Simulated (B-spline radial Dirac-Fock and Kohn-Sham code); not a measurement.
## Dipole and non-dipole photoemission parameters of Db 5f7/2

System: the free dubnium atom, [Rn] 5f14 6d3 7s2 (predicted ground configuration); threshold 28.93 eV (orbital energy of the model). Level of theory: Dirac-Hartree-Slater photoionisation with a Latter tail; cross sections with all multipoles, angular parameters from the dipole term and its interference with E2; a radial finite-basis atomic code.

```
hν (eV)  σ (kb)       β       γ       δ
   74.3    7300   0.404  -0.003   0.008
   75.1    7510   0.392  -0.003   0.008
   79.4       ?       ?       ?       ?
   85.9   10400   0.297  -0.004   0.008
   95.8   12700   0.276  -0.005   0.008
    111   14500   0.306  -0.006   0.007
    162    5950   0.651  -0.027   0.000
    198    1710   1.052  -0.093  -0.005
    200    1580   1.079  -0.100  -0.005
    259     130   1.822  -0.720   0.079
    269    89.3   1.505  -0.916   0.138
    300    70.3  -0.705  -0.678   0.227
    306    76.6  -0.889  -0.543   0.211
    521     309   0.225   0.076   0.011
    600     304   0.411   0.053   0.002
    725     267   0.608   0.014  -0.002
    800     240   0.693  -0.005  -0.001
    875     214   0.762  -0.020   0.001
    959     187   0.824  -0.032   0.004
 1486.9    81.2   1.037  -0.017   0.028
   1490    80.8   1.037  -0.017   0.028
   1620    67.0   1.063   0.002   0.034
   1840    49.5   1.094   0.042   0.043
   2330    27.1   1.127   0.152   0.063
 2984.4    13.6   1.131   0.314   0.087
   3080    12.4   1.130   0.337   0.091
   5380    2.17   1.051   0.848   0.169
   7210   0.793   0.980   1.168   0.231
 8047.8   0.535   0.950   1.291   0.258
 9251.7   0.321   0.910   1.447   0.298
```

Problem. Give the values at 79.4 eV.

Solution. σ = 8640 kb, β = 0.342, γ = -0.004, δ = 0.008.

Values without a named source are computed, but for edge energies of neutral atoms, which are taken from tables.
